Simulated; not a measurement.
Lr2+, 101 electrons, occupied as [Rn] 5f14 7s1 (the NIST ground configuration). Method: Dirac Kohn-Sham, PBE, spin-unpolarised, spherical densities, finite nucleus; Fermi nuclear charge, rms radius 5.95 fm (estimated from 0.836 A^(1/3) + 0.57 fm); computed with a radial shooting solver on a logarithmic mesh with Libxc functionals.

Normalised radial functions P(r) = r R(r) (large component), r in bohr:

```
   r/bohr * 5d5/2, o 7s1/2 (the largest magnitude, 1.39, reaches the edge; | marks zero, & curves that meet)
 0.001249                             *o
 0.001453                             *o
 0.001706                             *o
 0.001986                             *o
  0.00233                             *o
 0.002735                             *o
 0.003183                             *o
 0.003736                             *o
 0.004349                             *o
 0.005104                             *o
 0.005989                             *o
 0.006973                             *o
 0.008182                             *o
 0.009526                             &
  0.01118                             &
  0.01312                             o*
  0.01527                             o*
  0.01792                            o|*
  0.02086                            o| *
  0.02448                            o|  *
  0.02873                           o |   *
  0.03345                           o |    *
  0.03925                            o|     *
  0.04569                            o|       *
  0.05362                             o        *
  0.06293                             |o         *
  0.07326                             | o        *
  0.08597                             | o        *
   0.1009                             | o      *
   0.1174                             |o   *
   0.1378                             &
   0.1604                       *   o |
   0.1883                 *        o  |
    0.221              *           o  |
   0.2572              *            o |
   0.3019                   *         o
   0.3514                           * |  o
   0.4124                             |   o    *
   0.4839                             |   o              *
   0.5634                             | o                      *
   0.6611                           o |                          *
   0.7697                        o    |                        *
   0.9032                      o      |                   *
     1.06                       o     |             *
    1.234                          o  |       *
    1.448                             |o   *
    1.686                             | *   o
    1.978                             |*        o
    2.322                             *           o
    2.703                             *            o
    3.172                             *           o
    3.692                             *         o
    4.333                             *      o
    5.085                             *   o
    5.919                             * o
    6.946                             *o
    8.087                             &
     9.49                             &
```

5d5/2: eigenvalue -166.69 eV, 2 radial nodes at r = 0.137, 0.363 bohr, <r> = 0.715 bohr, 90 % of the charge inside 1.04 bohr. 7s1/2: eigenvalue -18.211 eV, 6 radial nodes at r = 0.0123, 0.0525, 0.135, 0.294, 0.610, 1.40 bohr, <r> = 3.00 bohr, 90 % of the charge inside 4.29 bohr.

Timing: the calculation behind this took 0.22 s of wall time on one thread (processor not recorded).
